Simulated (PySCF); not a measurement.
C₇H₁₅BO.
SMILES with atom numbers: `[CH3:1][CH:2]([CH3:3])[O:4][C@H:5]1[BH:6][CH2:7][CH2:8][CH2:9]1`

Cartesian coordinates in Å at the PBE0-D3(BJ)/def2-SVP level; atoms count from 1:
```xyz
24
C7H15BO angstrom
C     -1.4825    2.5042   -0.9109
C     -1.2683    1.3146    0.0025
C     -2.5795    0.7061    0.4758
O     -0.5066    0.3726   -0.7290
C      0.2209   -0.5551    0.0141
B      0.6910   -1.8647   -0.7116
C      2.0507   -2.2728   -0.0559
C      2.2216   -1.3186    1.1369
C      1.4830   -0.0421    0.7327
H     -0.5170    2.9337   -1.2141
H     -2.0763    3.2852   -0.4135
H     -2.0147    2.1861   -1.8207
H     -0.6888    1.6468    0.8873
H     -2.4097   -0.1755    1.1128
H     -3.1823    0.3904   -0.3899
H     -3.1624    1.4316    1.0635
H     -0.4170   -1.0362    0.8083
H      0.1066   -2.4272   -1.6061
H      2.7719   -1.9946   -0.8580
H      2.2423   -3.3375    0.1467
H      3.2717   -1.1322    1.4125
H      1.7387   -1.7561    2.0284
H      2.0805    0.5364    0.0061
H      1.2785    0.6225    1.5873
```

NICS = −σ at a ghost point: NICS(0) at the centroid of the ring atoms, NICS(1) 1 Å to either side along the normal of their mean plane, zz for the tensor component along that normal. Level: GIAO KT2/pcSseg-1 (PySCF, non-relativistic, gas phase) on the PBE0-D3(BJ)/def2-SVP geometry, one conformer.

Ring bond lengths (Å): C5–B6 1.569, B6–C7 1.564, C7–C8 1.537, C8–C9 1.529, C9–C5 1.540.

**Question.** Give the NICS values of each ring in ppm.

**Answer.** 
```
          ring                                             type  NICS(0)  NICS(1), two faces  NICS(1)zz, two faces  rms pucker (Å)  centre to ring atoms, mean (Å)
C5–B6–C7–C8–C9  5-membered ring with B; formal bonds all single     -1.9         -3.3 / -4.4           -2.2 / -3.0            0.17                            1.30
```

**Question.** What can be read from them?

**Answer.** 
- C5–B6–C7–C8–C9: mean NICS(1)zz -2.6 ppm, near zero. C5, C7, C8, C9 have four or more neighbours, so the value isn't read as a sign of a π ring current.

**Question.** What are the shieldings of the ring atoms and their hydrogens in the same run (means over atoms taken as equivalent)?

**Answer.** 
```csv
atoms,environment,σ isotropic (ppm),"principal values of the symmetric part, first atom (ppm)"
C5,sp3 carbon bound to oxygen,94.5,"65.2, 86.1, 132.3"
B6,three-coordinate boron,18.2,"-44.3, -13.8, 112.7"
C7,sp3 carbon bound to boron,149.6,"131.8, 147.2, 169.7"
C8,ring CH2 carbon,157.8,"138.3, 162.6, 172.4"
C9,ring CH2 carbon,152.3,"130.7, 157.4, 168.9"
H17,methine hydrogen,27.63,"22.0, 27.9, 33.0"
H18,B–H hydrogen,23.62,"18.9, 25.7, 26.3"
H19,methylene hydrogen,30.50,"25.6, 28.7, 37.2"
H20,methylene hydrogen,29.11,"24.9, 27.5, 35.0"
H21,methylene hydrogen,29.10,"24.2, 27.3, 35.8"
H22,methylene hydrogen,29.87,"25.4, 28.3, 35.8"
H23,methylene hydrogen,30.06,"25.6, 29.9, 34.7"
H24,methylene hydrogen,28.69,"23.5, 29.4, 33.1"
```

**Question.** How do the values depend on the level or the medium?

**Answer.** 
| level | NICS(0), C5–B6–C7–C8–C9 | mean NICS(1)zz, C5–B6–C7–C8–C9 |
| --- | --- | --- |
| KT2/pcSseg-1, gas | -1.9 | -2.6 |
| PBE0/pcSseg-1, gas | -1.8 | -2.4 |
| PBE0/pcSseg-1, IEF-PCM chloroform | -1.9 | -2.3 |
| PBE0/pcSseg-1, IEF-PCM cyclohexane | -1.8 | -2.3 |

The geometry is the same throughout; the continuum's cavity takes Bondi-type radii × 1.2.

Hardware: Arm Neoverse N1, one thread, shared host. Cost: 1.8 min wall, 0.93 GiB resident at most. This is the whole shielding run at KT2/pcSseg-1, SCF included.
